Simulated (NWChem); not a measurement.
System: AlH3O2Cl2; SMILES of its parts O.[Al]([Cl])([Cl])[OH]

Here is an NWChem input.

```
start job
memory heap 200 mb stack 900 mb global 1100 mb
geometry units angstroms noautoz
  Al    -0.198751     0.070434     0.146691
  Cl     0.777604     1.911514     0.464907
  Cl     1.061330    -1.604354    -0.212602
  O     -1.735554    -0.203116     0.867692
  H     -1.967980    -0.071103     1.786927
  O     -1.096923     0.095238    -1.588711
  H     -2.013870    -0.078781    -1.307533
  H     -0.811521    -0.645366    -2.144884
end
basis spherical
  * library 6-31+g*
end
dft
  xc hfexch
  iterations 150
  mulliken
end
task dft energy
```

Output (shortened):

```
             Northwest Computational Chemistry Package (NWChem) 7.3.0
             --------------------------------------------------------

 C1  symmetry detected

                             Geometry "geometry" -> ""
                             -------------------------

 Output coordinates in angstroms (scale by  1.889725989 to convert to a.u.)

  No.       Tag          Charge          X              Y              Z
 ---- ---------------- ---------- -------------- -------------- --------------
    1 Al                  13.0000    -0.19559372     0.04655769     0.18486896
    2 Cl                  17.0000     0.78908717     1.89228878    -0.07548917
    3 Cl                  17.0000     1.03230925    -1.68720149     0.09462584
    4 O                    8.0000    -1.62976522    -0.01632247     1.13124821
    5 H                    1.0000    -1.75031390     0.33941246     2.01179517
    6 O                    8.0000    -1.29837856    -0.33577668    -1.38249645
    7 H                    1.0000    -2.17207562    -0.42002222    -0.95859598
    8 H                    1.0000    -1.07348097    -1.19433077    -1.77183299

 Effective nuclear repulsion energy (a.u.)     356.8666196074

  xc_inp: hfexch multiplicative factor not found.

                                 NWChem DFT Module
                                 -----------------

 Summary of "ao basis" -> "ao basis" (spherical)
 ------------------------------------------------------------------------------
       Tag                 Description            Shells   Functions and Types
 ---------------- ------------------------------  ------  ---------------------
 Al                         6-31+g*                 10       22   5s4p1d
 Cl                         6-31+g*                 10       22   5s4p1d
 O                          6-31+g*                  8       18   4s3p1d
 H                          6-31+g*                  2        2   2s

            General Information
            -------------------
          SCF calculation type: DFT
          Wavefunction type:  closed shell.
          No. of atoms     :     8
          No. of electrons :    66
           Alpha electrons :    33
            Beta electrons :    33
          Charge           :     0
          Spin multiplicity:     1
          Use of symmetry is: off; symmetry adaption is: off
          Maximum number of iterations: 150
          AO basis - number of functions:   108
                     number of shells:    52
          Convergence on energy requested:  1.00D-06
          Convergence on density requested:  1.00D-05
          Convergence on gradient requested:  5.00D-04

              XC Information
              --------------
                     Hartree-Fock (Exact) Exchange  1.000

      Superposition of Atomic Density Guess
      -------------------------------------

 Sum of atomic energies:       -1311.76951947

      Non-variational initial energy
      ------------------------------

 Total energy =   -1312.934102
 1-e energy   =   -2524.892608
 2-e energy   =     855.091886
 HOMO         =      -0.447972
 LUMO         =      -0.018849

     ---------------------------------------------
      Total Density - Mulliken Population Analysis
     ---------------------------------------------

    Atom       Charge   Shell Charges
 -----------   ------   -------------------------------------------------------
    1 Al  13    11.86   2.00  2.00  5.97  0.61  0.75  0.06  0.16  0.02  0.05  0.24
    2 Cl  17    17.46   2.00  2.00  5.98  1.38  3.75  0.57  1.76 -0.02  0.03  0.01
    3 Cl  17    17.50   2.00  2.00  5.98  1.38  3.76  0.57  1.77 -0.01  0.04  0.01
    4 O    8     9.09   2.00  0.93  3.21  0.98  2.05 -0.18  0.10  0.01
    5 H    1     0.38   0.36  0.02
    6 O    8     8.96   2.00  0.90  3.05  0.94  2.02 -0.07  0.11  0.01
    7 H    1     0.38   0.34  0.04
    8 H    1     0.37   0.35  0.02

   convergence    iter        energy       DeltaE   RMS-Dens  Diis-err
 ---------------- ----- ----------------- --------- --------- ---------
 d= 0,ls=0.0,diis     1  -1312.4843783309 -1.67D+03  9.26D-03  7.57D-01
 d= 0,ls=0.0,diis     2  -1312.5549916314 -7.06D-02  2.46D-03  2.23D-01
 d= 0,ls=0.0,diis     3  -1312.5761238403 -2.11D-02  8.08D-04  6.42D-03
 d= 0,ls=0.0,diis     4  -1312.5770078510 -8.84D-04  2.60D-04  3.52D-04
 d= 0,ls=0.0,diis     5  -1312.5770695639 -6.17D-05  8.60D-05  2.07D-05
  Resetting Diis
 d= 0,ls=0.0,diis     6  -1312.5770734086 -3.84D-06  2.75D-05  1.92D-06
 d= 0,ls=0.0,diis     7  -1312.5770738196 -4.11D-07  7.32D-06  2.24D-07

         Total DFT energy =    -1312.577073819620
      One electron energy =    -2529.076698316796
           Coulomb energy =      950.668186306319
    Exchange-Corr. energy =      -91.035181416556
 Nuclear repulsion energy =      356.866619607413

 Numeric. integr. density =        0.000000000000

                       DFT Final Molecular Orbital Analysis
                       ------------------------------------

 Vector   31  Occ=2.000000D+00  E=-4.607936D-01
              MO Center=  7.8D-01, -3.8D-01,  7.2D-02, r^2= 4.2D+00
   Bfn.  Coefficient  Atom+Function         Bfn.  Coefficient  Atom+Function
  ----- ------------  ---------------      ----- ------------  ---------------
    53      0.525225  3 Cl pz                31      0.360437  2 Cl pz
    57      0.298065  3 Cl pz                49     -0.204180  3 Cl pz
    35      0.200272  2 Cl pz                29     -0.158561  2 Cl px
    69     -0.144539  4 O  px                27     -0.140000  2 Cl pz
    51     -0.131466  3 Cl px                73     -0.107307  4 O  px

 Vector   32  Occ=2.000000D+00  E=-4.500158D-01
              MO Center=  8.1D-01,  7.1D-01, -1.8D-02, r^2= 4.0D+00
   Bfn.  Coefficient  Atom+Function         Bfn.  Coefficient  Atom+Function
  ----- ------------  ---------------      ----- ------------  ---------------
    31      0.564116  2 Cl pz                53     -0.382555  3 Cl pz
    35      0.323886  2 Cl pz                57     -0.228220  3 Cl pz
    27     -0.219142  2 Cl pz                49      0.148904  3 Cl pz
    29      0.120128  2 Cl px                10     -0.112926  1 Al s
    51     -0.087478  3 Cl px                52     -0.074251  3 Cl py

 Vector   33  Occ=2.000000D+00  E=-4.384959D-01
              MO Center=  7.8D-01,  3.3D-01,  4.0D-02, r^2= 4.5D+00
   Bfn.  Coefficient  Atom+Function         Bfn.  Coefficient  Atom+Function
  ----- ------------  ---------------      ----- ------------  ---------------
    29      0.424363  2 Cl px                52     -0.322227  3 Cl py
    51     -0.314130  3 Cl px                30     -0.311799  2 Cl py
    33      0.243508  2 Cl px                56     -0.187402  3 Cl py
    55     -0.185315  3 Cl px                34     -0.181252  2 Cl py
    25     -0.164166  2 Cl px                53      0.129134  3 Cl pz

 Vector   34  Occ=0.000000D+00  E= 3.456171D-02
              MO Center= -1.7D+00, -8.7D-01, -8.0D-01, r^2= 1.2D+01
   Bfn.  Coefficient  Atom+Function         Bfn.  Coefficient  Atom+Function
  ----- ------------  ---------------      ----- ------------  ---------------
    14      4.187522  1 Al s                 10     -1.671128  1 Al s
    58     -1.562798  3 Cl s                 11      1.297782  1 Al px
    36     -1.193077  2 Cl s                 15     -0.789895  1 Al px
    16     -0.665979  1 Al py                17     -0.602831  1 Al pz
    38      0.497402  2 Cl py                12      0.408813  1 Al py

 Vector   35  Occ=0.000000D+00  E= 5.989995D-02
              MO Center= -4.7D-01,  4.7D-01,  1.7D+00, r^2= 1.5D+01
   Bfn.  Coefficient  Atom+Function         Bfn.  Coefficient  Atom+Function
  ----- ------------  ---------------      ----- ------------  ---------------
    17      2.149645  1 Al pz                14      1.306356  1 Al s
    16      1.289099  1 Al py                36     -1.293309  2 Cl s
    13     -1.034669  1 Al pz                39     -0.444877  2 Cl pz
    61     -0.317244  3 Cl pz                79     -0.287465  4 O  pz
    11      0.253036  1 Al px                38      0.238638  2 Cl py

 Vector   36  Occ=0.000000D+00  E= 7.218802D-02
              MO Center=  3.1D-01, -4.4D-02, -3.1D-02, r^2= 1.9D+01
   Bfn.  Coefficient  Atom+Function         Bfn.  Coefficient  Atom+Function
  ----- ------------  ---------------      ----- ------------  ---------------
    15      3.251676  1 Al px                10      3.114656  1 Al s
    58     -2.808538  3 Cl s                 14      2.748112  1 Al s
    36     -2.082819  2 Cl s                 11     -1.196021  1 Al px
    96     -0.939173  6 O  s                 60     -0.864318  3 Cl py
    76     -0.754000  4 O  s                 38      0.748317  2 Cl py

     ---------------------------------------------
      Total Density - Mulliken Population Analysis
     ---------------------------------------------

    Atom       Charge   Shell Charges
 -----------   ------   -------------------------------------------------------
    1 Al  13    12.02   2.00  2.00  5.98  0.57  0.99 -0.09  0.13  0.03  0.05  0.35
    2 Cl  17    17.39   2.00  2.00  5.98  1.34  3.62  0.63  1.79 -0.01  0.03  0.01
    3 Cl  17    17.45   2.00  2.00  5.98  1.33  3.62  0.64  1.82  0.02  0.04  0.01
    4 O    8     8.92   2.00  0.86  2.91  1.05  2.12 -0.19  0.15  0.01
    5 H    1     0.46   0.45  0.00
    6 O    8     8.94   2.00  0.88  2.94  1.03  2.07 -0.08  0.08  0.03
    7 H    1     0.41   0.42 -0.01
    8 H    1     0.41   0.43 -0.02

     -------------------------------------------
      Total Density - Lowdin Population Analysis
     -------------------------------------------

    Atom       Charge   Shell Charges
 -----------   ------   -------------------------------------------------------
    1 Al  13    12.40   2.00  1.95  5.90  0.31  0.99  0.11  0.33  0.06  0.13  0.62
    2 Cl  17    17.21   2.00  1.99  5.92  1.10  3.33  0.58  1.91  0.11  0.26  0.01
    3 Cl  17    17.23   2.00  1.99  5.92  1.09  3.34  0.58  1.92  0.11  0.27  0.01
    4 O    8     8.82   1.99  0.83  2.78  0.65  2.02  0.12  0.41  0.02
    5 H    1     0.59   0.42  0.17
    6 O    8     8.64   1.99  0.84  2.80  0.65  1.89  0.10  0.33  0.03
    7 H    1     0.54   0.39  0.15
    8 H    1     0.56   0.40  0.16

     Multipole analysis of the density
     ---------------------------------

     L   x y z        total         alpha         beta         nuclear
     -   - - -        -----         -----         ----         -------
     0   0 0 0     -0.000000    -33.000000    -33.000000     66.000000

     1   1 0 0     -1.580058     -0.790029     -0.790029     -0.000000
     1   0 1 0     -0.566596     -0.283298     -0.283298     -0.000000
     1   0 0 1     -0.462943     -0.231471     -0.231471      0.000000

     2   2 0 0    -36.393275   -148.304868   -148.304868    260.216461
     2   1 1 0      1.751441     -0.833795     -0.833795      3.419032
     2   1 0 1      2.304257      0.703117      0.703117      0.898024
     2   0 2 0    -42.062530   -220.861275   -220.861275    399.660021
     2   0 1 1      4.733000     -0.734909     -0.734909      6.202818
     2   0 0 2    -31.377616    -76.981056    -76.981056    122.584496
```

Level: Hartree-Fock/6-31+G* (spherical d). Coordinates come from a PBE0/def2-SVP optimisation.
